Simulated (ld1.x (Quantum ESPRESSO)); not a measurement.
**Pseudopotential generation for promethium: ultrasoft, PBE, fully relativistic.**

The input file (ld1.x (Quantum ESPRESSO) 7.5):

```
&input
   title='Pm', zed=61., rel=2, dft='PBE', iswitch=3,
   config='[Xe] 4f4 5d1 6s2 6p0', rel_dist='average',
   nld=7, rlderiv=3.65, eminld=-5.0, emaxld=5.0, deld=0.02
 /
 &inputp
   pseudotype=3, tm=.true., lloc=-2, rcloc=2.50,
   nlcc=.true.,
   which_augfun='PSQ', rmatch_augfun_nc=.true.,
   file_pseudopw='Pm.UPF', file_wfcaegen='ae.wfc', file_wfcncgen='nc.wfc', file_beta='beta', file_chi='chi', file_wfcusgen='us.wfc'
 /
8
5S  1  0   2.00   0.00  1.80  2.10  0.0
6S  2  0   2.00   0.00  1.80  2.10  0.0
5P  2  1   6.00   0.00  2.95  3.35  0.0
6P  3  1   0.00   0.00  2.95  3.35  0.0
5D  3  2   1.00   0.00  2.10  2.95  0.0
5D  3  2   0.00   2.50  2.10  2.95  0.0
4F  4  3   4.00   0.00  0.80  1.05  0.0
4F  4  3   0.00   3.95  0.80  1.05  0.0
 &test
   configts(1)='4f4 5s2 5p6 5d1 6s2 6p0'
 /
```

Command:

```bash
ld1.x < Pm.in > Pm.out
```

Output (shortened: banner, matrices, multipoles, cross overlaps and the repeated all-electron block are left out):

```
[... start of the log left out ...]

     Wfc 5D LC norm =  0.99993848 SC norm =  0.00005955 missing  0.00000197

     Wfc 4F LC norm =  0.99955993 SC norm =  0.00044006 missing  0.00000000

     Wfc 4F LC norm =  0.99956735 SC norm =  0.00043261 missing  0.00000004
      Wfc-us  5S rcutus= 2.094  Estimated cut-off energy=    12.33 Ry
      Wfc-us  6S rcutus= 2.094  Estimated cut-off energy=    24.16 Ry
      Wfc-us  5P rcutus= 3.367  Estimated cut-off energy=     7.94 Ry
      Wfc-us  5P rcutus= 3.367  Estimated cut-off energy=     7.85 Ry
      Wfc-us  6P rcutus= 3.367  Estimated cut-off energy=     6.11 Ry
      Wfc-us  6P rcutus= 3.367  Estimated cut-off energy=    14.72 Ry
      Wfc-us  5D rcutus= 2.972  Estimated cut-off energy=    12.99 Ry
      Wfc-us  5D rcutus= 2.972  Estimated cut-off energy=    12.96 Ry
      Wfc-us  5D rcutus= 2.972  Estimated cut-off energy=    12.04 Ry
      Wfc-us  5D rcutus= 2.972  Estimated cut-off energy=    11.93 Ry
      Wfc-us  4F rcutus= 1.040  Estimated cut-off energy=   144.64 Ry
      Wfc-us  4F rcutus= 1.040  Estimated cut-off energy=   144.56 Ry
      Wfc-us  4F rcutus= 1.040  Estimated cut-off energy=   208.91 Ry
      Wfc-us  4F rcutus= 1.040  Estimated cut-off energy=   206.48 Ry

      Problem with multipole  9  2:  9  2 l3=  2     -0.0000101
      Problem with multipole  9  2:  9  2 l3=  4     -0.0000442
      Problem with multipole  9  2: 10  2 l3=  2      0.0000198
      Problem with multipole  9  2: 10  2 l3=  4      0.0000867
      Problem with multipole 10  2: 10  2 l3=  4      0.0000227

     Q pseudized with Bessel functions
     Expected ecutrho=     908.8992 due to l1=  3   l2=  3

 %%%%%%%%%%%%%%%%%%%%%%%%%%%%%%%%%%%%%%%%%%%%%%%%%%%%%%%%%%%%%%%%%%%%%%%%%%%%%%
     Error in routine chargeps (1):
     negative rho
 %%%%%%%%%%%%%%%%%%%%%%%%%%%%%%%%%%%%%%%%%%%%%%%%%%%%%%%%%%%%%%%%%%%%%%%%%%%%%%

     stopping ...
```

The run stopped because the spherical valence density built from the smooth waves and the augmentation charge turned negative at some radius.

The run took about 0.23 s on one core of a shared server CPU.
